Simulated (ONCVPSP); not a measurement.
Pseudopotential generation for praseodymium (Pr): ONCV, PW91, fully relativistic.

```
Element                 : praseodymium
Generator               : ONCVPSP 4.0.1
Type                    : optimised norm-conserving Vanderbilt (ONCV)
Functional              : PW91
Relativity              : fully relativistic
Frozen core             : [Kr] 4d10
Valence charge          : 13
Reference configuration : 4f2 5s2 5p6 5d1 6s2
Partial waves           : 5s+6s: rc 2.90 bohr, ncon 3, nbas 6, qcut 3.7 1/bohr, 2 projectors; 5p: rc 2.35 bohr, ncon 4, nbas 8, qcut 5.2 1/bohr, 1 projector; 5d: rc 4.00 bohr, ncon 4, nbas 8, qcut 4.4 1/bohr, 2 projectors, debl 1.6 Ha; 4f: rc 1.50 bohr, ncon 4, nbas 9, qcut 11 1/bohr, 1 projector
Local potential         : polynomial inside 1.05 bohr (lpopt 5, dvloc0 3 Ha)
Core correction         : Teter function, fcfact 4, rcfact 1.7
```

Open shells are filled in proportion to 2j + 1.

All-electron outer shells of the reference configuration (PW91, scalar-relativistic, ld1.x):

```json
{"shell": "4d", "level (eV)": "-116.92", "outermost node (bohr)": "0.30", "outermost maximum (bohr)": "0.64"}
{"shell": "5s", "level (eV)": "-42.22", "outermost node (bohr)": "0.73", "outermost maximum (bohr)": "1.33"}
{"shell": "5p", "level (eV)": "-24.01", "outermost node (bohr)": "0.79", "outermost maximum (bohr)": "1.51"}
{"shell": "4f", "level (eV)": "-6.28", "outermost node (bohr)": "–", "outermost maximum (bohr)": "0.68"}
{"shell": "6s", "level (eV)": "-3.85", "outermost node (bohr)": "1.77", "outermost maximum (bohr)": "3.66"}
{"shell": "5d", "level (eV)": "-3.04", "outermost node (bohr)": "0.90", "outermost maximum (bohr)": "2.11"}
```

What the tests gave:

```json
{"Cutoffs needed": "52 Ha and 58 Ha (the cutoffs (Ha) at which the residual kinetic energy of the hardest occupied pseudo-wave falls to 1 and 0.1 mHa per electron)", "Ghost test": "ghosts flagged at negative energy: s at -98.2 eV, p1/2 at -12.5 eV; GHOST(+) flagged for d5/2 at 54.7 eV, d3/2 at 67.2 eV; a true bound ghost makes a file unfit for plane-wave use", "Configuration tests": "4 of 4 tests not solved or not reliable", "rms error of d²Exc/dni dnj": "12.48 mHa without and 4.30 mHa with the model core"}
```

Generation and tests took about 6.2 s on one core of a shared server CPU.
